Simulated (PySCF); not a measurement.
PySCF input file for Si(F)(OH)2(OMe) (CH5FO3Si), SMILES CO[Si](O)(O)F, r2SCAN/def2-TZVP. Geometry optimised at r2SCAN-D4/def2-SVP. This is a generated structure with no PubChem entry under its InChIKey; it may be hypothetical. The values are those of a single conformer.

```python
import numpy as np
from pyscf import gto, scf, dft, lo
from pyscf.data import radii
from pyscf.prop.polarizability import rks as pol

mol = gto.M(
    atom='''
    C     2.24345578   -0.47134094   -0.04308963
    O     0.93642184   -0.74136942   -0.51599641
    Si   -0.39733689    0.04933779    0.00030211
    O    -0.62239314   -0.22829092    1.59743197
    O    -1.71527734   -0.42900471   -0.84433978
    F    -0.15830101    1.63750495   -0.23204917
    H     2.33910697   -0.71867909    1.02852690
    H     2.95281982   -1.09241384   -0.60973540
    H     2.51377405    0.58993464   -0.18615640
    H    -1.39412936    0.16663713    2.01793180
    H    -1.67489162   -0.35638615   -1.80458211
    ''',
    basis='def2-TZVP',
    charge=0,
    spin=0,
    max_memory=1600,
    verbose=4,
)
mf = dft.RKS(mol, xc='r2scan').density_fit(auxbasis='def2-universal-jkfit')
mf.grids.level = 4
mf.conv_tol = 1e-10
mf.max_cycle = 100
mf.kernel()
mf.analyze()

# [left out here: the lines that compute and print the populations, bond orders and multipoles]
```

Log of the run:

```
[...]
MO #170 energy= 5.24749342276887   occ= 0
MO #171 energy= 5.27036392273679   occ= 0
MO #172 energy= 5.28479253826348   occ= 0
MO #173 energy= 5.30499632831397   occ= 0
MO #174 energy= 5.30981830161611   occ= 0
MO #175 energy= 5.32571725473809   occ= 0
MO #176 energy= 5.43221209215981   occ= 0
MO #177 energy= 5.4556389729753    occ= 0
MO #178 energy= 5.49781999281374   occ= 0
MO #179 energy= 5.50624710434138   occ= 0
MO #180 energy= 5.58649834504987   occ= 0
MO #181 energy= 5.59329156556771   occ= 0
MO #182 energy= 5.85751393237887   occ= 0
MO #183 energy= 5.93238223810098   occ= 0
MO #184 energy= 6.07138413378941   occ= 0
MO #185 energy= 6.25048423606635   occ= 0
MO #186 energy= 6.26876341091236   occ= 0
MO #187 energy= 6.38563691060079   occ= 0
MO #188 energy= 6.44785543666478   occ= 0
MO #189 energy= 6.48088734147937   occ= 0
MO #190 energy= 6.56699253456318   occ= 0
MO #191 energy= 6.58505376007086   occ= 0
MO #192 energy= 6.61294906617974   occ= 0
MO #193 energy= 6.64160155939386   occ= 0
MO #194 energy= 6.66541545688739   occ= 0
MO #195 energy= 6.70241677219134   occ= 0
MO #196 energy= 6.73006566061076   occ= 0
MO #197 energy= 6.74941652887106   occ= 0
MO #198 energy= 6.864120602312     occ= 0
MO #199 energy= 6.90908376275854   occ= 0
MO #200 energy= 6.97446802311193   occ= 0
MO #201 energy= 6.98580411786763   occ= 0
MO #202 energy= 6.99254755731099   occ= 0
MO #203 energy= 7.01853146216212   occ= 0
MO #204 energy= 7.02823138711225   occ= 0
MO #205 energy= 7.04971985235326   occ= 0
MO #206 energy= 7.13033121437816   occ= 0
MO #207 energy= 7.15060120211763   occ= 0
MO #208 energy= 7.1967506331473    occ= 0
MO #209 energy= 7.25151822311318   occ= 0
MO #210 energy= 7.28817551106591   occ= 0
MO #211 energy= 7.36078701367484   occ= 0
MO #212 energy= 8.43058071363565   occ= 0
MO #213 energy= 8.43624982897655   occ= 0
MO #214 energy= 8.69929623179575   occ= 0
MO #215 energy= 8.70773811465092   occ= 0
MO #216 energy= 8.87781677742021   occ= 0
MO #217 energy= 11.9457654216444   occ= 0
MO #218 energy= 22.3005720946556   occ= 0
MO #219 energy= 43.523137754668    occ= 0
MO #220 energy= 43.5561638503337   occ= 0
MO #221 energy= 43.839347570038    occ= 0
MO #222 energy= 57.0081624502206   occ= 0
 ** Mulliken pop on meta-lowdin orthogonal AOs  **
 ** Mulliken pop  **
pop of  0 C 1s            1.99991
pop of  0 C 2s            1.02716
pop of  0 C 3s            0.00352
pop of  0 C 4s            0.00132
pop of  0 C 5s            0.00009
pop of  0 C 2px           0.82043
pop of  0 C 2py           1.13138
pop of  0 C 2pz           1.10463
pop of  0 C 3px           0.00495
pop of  0 C 3py           0.00368
pop of  0 C 3pz           0.00397
pop of  0 C 4px           0.00060
pop of  0 C 4py           0.00042
pop of  0 C 4pz           0.00046
pop of  0 C 3dxy          0.00255
pop of  0 C 3dyz          0.00063
pop of  0 C 3dz^2         0.00202
pop of  0 C 3dxz          0.00245
pop of  0 C 3dx2-y2       0.00224
pop of  0 C 4dxy          0.00022
pop of  0 C 4dyz          0.00012
pop of  0 C 4dz^2         0.00017
pop of  0 C 4dxz          0.00018
pop of  0 C 4dx2-y2       0.00010
pop of  0 C 4f-3          0.00042
pop of  0 C 4f-2          0.00007
pop of  0 C 4f-1          0.00038
pop of  0 C 4f+0          0.00082
pop of  0 C 4f+1          0.00009
pop of  0 C 4f+2          0.00007
pop of  0 C 4f+3          0.00048
pop of  1 O 1s            1.99995
pop of  1 O 2s            1.61882
pop of  1 O 3s            0.00343
pop of  1 O 4s            0.00099
pop of  1 O 5s            0.00011
pop of  1 O 2px           1.36860
pop of  1 O 2py           1.80855
pop of  1 O 2pz           1.79518
pop of  1 O 3px           0.00309
pop of  1 O 3py           0.00424
pop of  1 O 3pz           0.00493
pop of  1 O 4px           0.00129
pop of  1 O 4py           0.00118
pop of  1 O 4pz           0.00089
pop of  1 O 3dxy          0.00253
pop of  1 O 3dyz          0.00268
pop of  1 O 3dz^2         0.00179
pop of  1 O 3dxz          0.00218
pop of  1 O 3dx2-y2       0.00185
pop of  1 O 4dxy          0.00033
pop of  1 O 4dyz          0.00035
pop of  1 O 4dz^2         0.00022
pop of  1 O 4dxz          0.00028
pop of  1 O 4dx2-y2       0.00025
pop of  1 O 4f-3          0.00032
pop of  1 O 4f-2          0.00007
pop of  1 O 4f-1          0.00005
pop of  1 O 4f+0          0.00017
pop of  1 O 4f+1          0.00013
pop of  1 O 4f+2          0.00018
pop of  1 O 4f+3          0.00025
pop of  2 Si 1s           1.99998
pop of  2 Si 2s           1.99972
pop of  2 Si 3s           0.66442
pop of  2 Si 4s           0.00890
pop of  2 Si 5s           0.00054
pop of  2 Si 2px          1.99991
pop of  2 Si 2py          1.99991
pop of  2 Si 2pz          1.99991
pop of  2 Si 3px          0.50291
pop of  2 Si 3py          0.48643
pop of  2 Si 3pz          0.50130
pop of  2 Si 4px          0.01040
pop of  2 Si 4py          0.01321
pop of  2 Si 4pz          0.00986
pop of  2 Si 5px          0.00259
pop of  2 Si 5py          0.00246
pop of  2 Si 5pz          0.00277
pop of  2 Si 6px          0.00022
pop of  2 Si 6py          0.00017
pop of  2 Si 6pz          0.00021
pop of  2 Si 3dxy         0.01525
pop of  2 Si 3dyz         0.01674
pop of  2 Si 3dz^2        0.01396
pop of  2 Si 3dxz         0.01602
pop of  2 Si 3dx2-y2      0.01325
pop of  2 Si 4dxy         0.00416
pop of  2 Si 4dyz         0.00344
pop of  2 Si 4dz^2        0.00480
pop of  2 Si 4dxz         0.00440
pop of  2 Si 4dx2-y2      0.00589
pop of  2 Si 4f-3         0.00095
pop of  2 Si 4f-2         0.00069
pop of  2 Si 4f-1         0.00112
pop of  2 Si 4f+0         0.00129
pop of  2 Si 4f+1         0.00189
pop of  2 Si 4f+2         0.00100
pop of  2 Si 4f+3         0.00198
pop of  3 O 1s            1.99995
pop of  3 O 2s            1.63630
pop of  3 O 3s            0.00301
pop of  3 O 4s            0.00114
pop of  3 O 5s            0.00011
pop of  3 O 2px           1.63706
pop of  3 O 2py           1.81879
pop of  3 O 2pz           1.62836
pop of  3 O 3px           0.00388
pop of  3 O 3py           0.00351
pop of  3 O 3pz           0.00401
pop of  3 O 4px           0.00067
pop of  3 O 4py           0.00069
pop of  3 O 4pz           0.00207
pop of  3 O 3dxy          0.00286
pop of  3 O 3dyz          0.00236
pop of  3 O 3dz^2         0.00426
pop of  3 O 3dxz          0.00208
pop of  3 O 3dx2-y2       0.00172
pop of  3 O 4dxy          0.00024
pop of  3 O 4dyz          0.00034
pop of  3 O 4dz^2         0.00060
pop of  3 O 4dxz          0.00029
pop of  3 O 4dx2-y2       0.00012
pop of  3 O 4f-3          0.00020
pop of  3 O 4f-2          0.00020
pop of  3 O 4f-1          0.00013
pop of  3 O 4f+0          0.00040
pop of  3 O 4f+1          0.00016
pop of  3 O 4f+2          0.00015
pop of  3 O 4f+3          0.00006
pop of  4 O 1s            1.99995
pop of  4 O 2s            1.63727
pop of  4 O 3s            0.00300
pop of  4 O 4s            0.00117
pop of  4 O 5s            0.00011
pop of  4 O 2px           1.77403
pop of  4 O 2py           1.86469
pop of  4 O 2pz           1.44339
pop of  4 O 3px           0.00353
pop of  4 O 3py           0.00391
pop of  4 O 3pz           0.00407
pop of  4 O 4px           0.00170
pop of  4 O 4py           0.00072
pop of  4 O 4pz           0.00094
pop of  4 O 3dxy          0.00312
pop of  4 O 3dyz          0.00070
pop of  4 O 3dz^2         0.00324
pop of  4 O 3dxz          0.00278
pop of  4 O 3dx2-y2       0.00339
pop of  4 O 4dxy          0.00043
pop of  4 O 4dyz          0.00008
pop of  4 O 4dz^2         0.00020
pop of  4 O 4dxz          0.00038
pop of  4 O 4dx2-y2       0.00049
pop of  4 O 4f-3          0.00011
pop of  4 O 4f-2          0.00010
pop of  4 O 4f-1          0.00012
pop of  4 O 4f+0          0.00062
pop of  4 O 4f+1          0.00011
pop of  4 O 4f+2          0.00012
pop of  4 O 4f+3          0.00010
pop of  5 F 1s            1.99996
pop of  5 F 2s            1.85208
pop of  5 F 3s            0.00325
pop of  5 F 4s            0.00048
pop of  5 F 5s            0.00008
pop of  5 F 2px           1.92104
pop of  5 F 2py           1.80013
pop of  5 F 2pz           1.92155
pop of  5 F 3px           0.00170
pop of  5 F 3py           0.00046
pop of  5 F 3pz           0.00178
pop of  5 F 4px           0.00036
pop of  5 F 4py           0.00178
pop of  5 F 4pz           0.00036
pop of  5 F 3dxy          0.00199
pop of  5 F 3dyz          0.00195
pop of  5 F 3dz^2         0.00117
pop of  5 F 3dxz          0.00013
pop of  5 F 3dx2-y2       0.00320
pop of  5 F 4dxy          0.00035
pop of  5 F 4dyz          0.00034
pop of  5 F 4dz^2         0.00023
pop of  5 F 4dxz          0.00003
pop of  5 F 4dx2-y2       0.00060
pop of  5 F 4f-3          0.00009
pop of  5 F 4f-2          0.00001
pop of  5 F 4f-1          0.00006
pop of  5 F 4f+0          0.00003
pop of  5 F 4f+1          0.00000
pop of  5 F 4f+2          0.00004
pop of  5 F 4f+3          0.00007
pop of  6 H 1s            0.87913
pop of  6 H 2s            0.00494
pop of  6 H 3s            0.00253
pop of  6 H 2px           0.00018
pop of  6 H 2py           0.00017
pop of  6 H 2pz           0.00081
pop of  7 H 1s            0.86625
pop of  7 H 2s            0.00543
pop of  7 H 3s            0.00251
pop of  7 H 2px           0.00033
pop of  7 H 2py           0.00034
pop of  7 H 2pz           0.00030
pop of  8 H 1s            0.88226
pop of  8 H 2s            0.00485
pop of  8 H 3s            0.00251
pop of  8 H 2px           0.00021
pop of  8 H 2py           0.00082
pop of  8 H 2pz           0.00014
pop of  9 H 1s            0.61675
pop of  9 H 2s            0.00754
pop of  9 H 3s            0.00592
pop of  9 H 2px           0.00107
pop of  9 H 2py           0.00147
pop of  9 H 2pz           0.00115
pop of  10 H 1s           0.61669
pop of  10 H 2s           0.00752
pop of  10 H 3s           0.00589
pop of  10 H 2px          0.00141
pop of  10 H 2py          0.00158
pop of  10 H 2pz          0.00068
 [note: PySCF takes these on meta-Lowdin orbitals]
 ** Mulliken atomic charges  **
charge of    0C =     -0.11551
charge of    1O =     -0.62488
charge of    2Si =      1.68732
charge of    3O =     -0.75568
charge of    4O =     -0.75457
charge of    5F =     -0.51531
charge of    6H =      0.11225
charge of    7H =      0.12484
charge of    8H =      0.10922
charge of    9H =      0.36610
charge of   10H =      0.36622
Dipole moment(X, Y, Z, Debye):  0.09792,  0.21984, -0.27937
Mulliken charges [-0.1464 -0.3645  0.8804 -0.5267 -0.5266 -0.3256  0.1158  0.1134  0.112
  0.3338  0.3344] spin [0. 0. 0. 0. 0. 0. 0. 0. 0. 0. 0.]
lowdin charges [-0.3421  0.0827 -0.2738 -0.0822 -0.0867 -0.0013  0.108   0.1091  0.1065
  0.19    0.1899] spin [0. 0. 0. 0. 0. 0. 0. 0. 0. 0. 0.]
meta_lowdin charges [-0.1155 -0.6249  1.6873 -0.7557 -0.7546 -0.5153  0.1123  0.1248  0.1092
  0.3661  0.3662] spin [0. 0. 0. 0. 0. 0. 0. 0. 0. 0. 0.]
IAO charges [-0.1996 -0.66    1.81   -0.8046 -0.8036 -0.5445  0.14    0.1553  0.1366
  0.3852  0.3853] spin [0. 0. 0. 0. 0. 0. 0. 0. 0. 0. 0.]
bond order C1-O2: Mayer 0.912, Wiberg (Lowdin) 1.502
bond order C1-Si3: Mayer 0.049, Wiberg (Lowdin) 0.197
bond order O2-Si3: Mayer 1.205, Wiberg (Lowdin) 1.555
bond order Si3-O4: Mayer 1.239, Wiberg (Lowdin) 1.686
bond order Si3-O5: Mayer 1.244, Wiberg (Lowdin) 1.688
bond order Si3-F6: Mayer 1.076, Wiberg (Lowdin) 1.651
bond order C1-H7: Mayer 0.970, Wiberg (Lowdin) 0.939
bond order C1-H8: Mayer 0.973, Wiberg (Lowdin) 0.941
bond order C1-H9: Mayer 0.970, Wiberg (Lowdin) 0.937
bond order Si3-H10: Mayer 0.034, Wiberg (Lowdin) 0.109
bond order O4-H10: Mayer 0.868, Wiberg (Lowdin) 1.011
bond order Si3-H11: Mayer 0.034, Wiberg (Lowdin) 0.110
bond order O5-H11: Mayer 0.869, Wiberg (Lowdin) 1.010
dipole / D [ 0.0979  0.2198 -0.2794] traceless quadrupole (Buckingham) / D A [[ 4.5693 -2.5168 -0.7658]
 [-2.5168 -9.5047  2.4357]
 [-0.7658  2.4357  4.9353]]
ESP charges [-0.2718 -0.3184  0.9571 -0.6459 -0.6686 -0.3263  0.1411  0.14    0.1249
  0.4413  0.4265]
Isotropic polarizability 44.3259546518
Polarizability anisotropy 9.26160912428
 [note: PySCF takes this from the diagonal elements only; the off-diagonal ones (xy = -1.22 bohr^3) make the rotation-invariant anisotropy slightly larger]
```

The calculation finished and met its thresholds.
